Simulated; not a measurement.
Species: F2+. Configuration: [He] 2s2 2p1 3s2 (not the ground configuration). Method: Dirac Kohn-Sham, LDA (Slater exchange, Perdew-Wang correlation), spin-unpolarised, spherical densities, point nucleus; open shells fill j = l - 1/2 first; computed with a radial shooting solver on a logarithmic mesh with Libxc functionals.

Unscreened Slater integrals over Kohn-Sham orbitals (eV). Large and small components are both included. Empty in this configuration: 2p3/2.

| integral | value |
|---|---|
| F0(3s1/2,3s1/2) | 9.8571 |
| F0(3s1/2,2p1/2) | 12.946 |
| G1(3s1/2,2p1/2) | 1.1334 |
| F0(3s1/2,2s1/2) | 12.810 |
| G0(3s1/2,2s1/2) | 0.89896 |
| F0(3s1/2,1s1/2) | 14.420 |
| G0(3s1/2,1s1/2) | 0.50997 |
| F0(3s1/2,2p3/2) | 12.944 |
| G1(3s1/2,2p3/2) | 1.1334 |
| F0(2p1/2,2p1/2) | 31.622 |
| F0(2p1/2,2s1/2) | 29.969 |
| G1(2p1/2,2s1/2) | 17.861 |
| F0(2p1/2,1s1/2) | 43.853 |
| G1(2p1/2,1s1/2) | 6.2454 |
| F0(2p1/2,2p3/2) | 31.600 |
| G2(2p1/2,2p3/2) | 14.791 |
| F0(2s1/2,2s1/2) | 28.874 |
| F0(2s1/2,1s1/2) | 40.636 |
| G0(2s1/2,1s1/2) | 3.4905 |
| F0(2s1/2,2p3/2) | 29.951 |
| G1(2s1/2,2p3/2) | 17.863 |
| F0(1s1/2,1s1/2) | 145.01 |
| F0(1s1/2,2p3/2) | 43.781 |
| G1(1s1/2,2p3/2) | 6.2305 |
| F0(2p3/2,2p3/2) | 31.578 |
| F2(2p3/2,2p3/2) | 14.790 |

Time and hardware: the calculation behind this took 0.07 s on one thread (processor not recorded).
